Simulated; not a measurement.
A set of 12 reactions (ligand exchange), with CCSD(T)/CBS values in kJ/mol:

```json
{"reaction": "`N[BH][Al]1[CH2][O]1` + NH₃ → `[NH2][Al]1[CH2][O]1` + `BN`", "ΔE": "-95.0"}
{"reaction": "`[CH3][AlH][BH]O` + `CBN` → `CB[NH][AlH][CH3]` + `BO`", "ΔE": "-129.1"}
{"reaction": "`[SiH3][O][Ge][Cl]` + `CC(F)S` → `CC(F)S[SiH3]` + `[OH][Ge][Cl]`", "ΔE": "45.7"}
{"reaction": "`[OH][GeH]([OH])[GeH3]` + `CO[SiH](O)F` → `CO[SiH](F)[O][GeH3]` + `[OH][GeH2][OH]`", "ΔE": "-11.6"}
{"reaction": "`O[SiH2][SiH2]O[SiH3]` + `C=N[SiH2]N` → `C=N[SiH2]N[SiH3]` + `O[SiH2][SiH2]O`", "ΔE": "47.3"}
{"reaction": "`O[SiH2]CBS` + `N[SiH2][SiH3]` → `O[SiH2]N[SiH2][SiH3]` + `CBS`", "ΔE": "-66.7"}
{"reaction": "`O/C=[C](\\[AlH2])[SiH3]` + `CC#CS` → `CC#CS[SiH3]` + `O/C=[CH]\\[AlH2]`", "ΔE": "-44.5"}
{"reaction": "`B[P]([SiH3])[SnH3]` + NH₃ → `BP(N)[SiH3]` + `[SnH4]`", "ΔE": "94.2"}
{"reaction": "`FC[SiH2][SnH3]` + NH₃ → `N[SiH2][SnH3]` + `CF`", "ΔE": "-57.6"}
{"reaction": "`[S]=[Ta]([Cl])([Cl])[Cl]` + NH₃ → `[NH2][Ta](=[S])([Cl])[Cl]` + HCl", "ΔE": "48.8"}
{"reaction": "`FC[SiH2][SnH3]` + NH₃ → `N[SiH2]CF` + `[SnH4]`", "ΔE": "-15.7"}
{"reaction": "`[Cl][Zr]([Cl])([Cl])[Br]` + HI → `[Cl][Zr]([Cl])([Cl])[I]` + HBr", "ΔE": "8.7"}
```

Calculated with an electronic-structure code (gas phase, PBE0-D4/def2-TZVP geometries, no zero-point term in ΔE). CCSD(T)/CBS adds triple-zeta CCSD(T) − MP2 to the extrapolated MP2 energy (def2 sets, frozen cores). This one scheme is used for every species. Double bonds are as drawn, so ΔE can hold a change between cis and trans. DFT in def2-TZVPP. B3LYP here is the variant with VWN-RPA as its local correlation; programs differ in this. Elements past krypton have def2 core potentials. For Br, Ge, I, Sn, Ta, Zr outer-core shells are correlated without core-valence functions, which leaves a few kJ/mol of doubt a bond. Scalar relativity is left out up to krypton. Each species was taken in one conformer, which may not be the lowest.

**Question.** Give the mean, mean absolute and largest difference (level minus CCSD(T)/CBS, kJ/mol) for: r2SCAN-D4, PBE0-D4, B3LYP-D4, ωB97M-V, PBE, r2SCAN, PBE0, B3LYP, MP2/def2-TZVPP, SCS-MP2/def2-TZVPP, CCSD/def2-TZVPP, CCSD(T)/def2-TZVPP, HF/def2-QZVPP, MP2/def2-QZVPP. (Estimate.)

**Answer.** Computed: 
```
             level  mean  mean absolute  largest
         r2SCAN-D4  -0.5            3.6    -13.8
           PBE0-D4   1.9            6.1     11.6
          B3LYP-D4  -1.1            2.8    -15.5
           ωB97M-V  -2.3            3.5    -16.8
               PBE   3.7           10.2     19.6
            r2SCAN  -0.5            3.9    -14.8
              PBE0   1.8            6.7    -14.0
             B3LYP  -1.1            4.9    -22.2
    MP2/def2-TZVPP  -2.6            4.5    -10.4
SCS-MP2/def2-TZVPP  -3.5            5.6    -12.7
   CCSD/def2-TZVPP  -2.0            3.9     -9.3
CCSD(T)/def2-TZVPP  -1.2            2.3     -7.1
     HF/def2-QZVPP  -6.9           13.9    -26.5
    MP2/def2-QZVPP  -2.0            4.7    -10.5
```

The largest T1 diagnostic in the set is 0.020, for `[NH2][Ta](=[S])([Cl])[Cl]` (customary mark 0.02).

CCSD(T)/CBS is a level of theory with its own doubt, and the functionals carry their triple-zeta basis error, so these figures describe this set and don't rank the functionals.

Wall times of runs on species here (2 to 14 atoms): PBE0-D4/def2-TZVPP single point (42 runs), 0.2 to 7.5 s each on 2 to 4 threads, plus one NVIDIA H100 GPU for 2 of the runs; r2SCAN-D4/def2-TZVPP single point (42 runs), 0.6 to 12 s each on 2 to 4 threads, plus one NVIDIA H100 GPU for 2 of the runs; CCSD(T)/def2-QZVPP single point (10 runs), 0.95 to 37 s each on 2 threads, plus one NVIDIA H100 GPU for 3 of the runs; wB97M-V/def2-TZVPP single point (42 runs), 0.8 to 21 s each on 2 to 4 threads, plus one NVIDIA H100 GPU for 2 of the runs; PBE0-D4/def2-TZVP relaxation (42 runs), 0.65 s to 4.4 min each on 2 to 4 threads, plus one NVIDIA H100 GPU for 3 of the runs; PBE0-D4/def2-TZVP vibrational analysis (34 runs), 1.5 s to 4.3 min each on 2 to 4 threads, plus one NVIDIA H100 GPU for one of the runs. They ran on various AMD EPYC, Arm Neoverse and Intel Xeon processors (where recorded). Some hosts and some GPUs were shared with other jobs. The program was a development build.
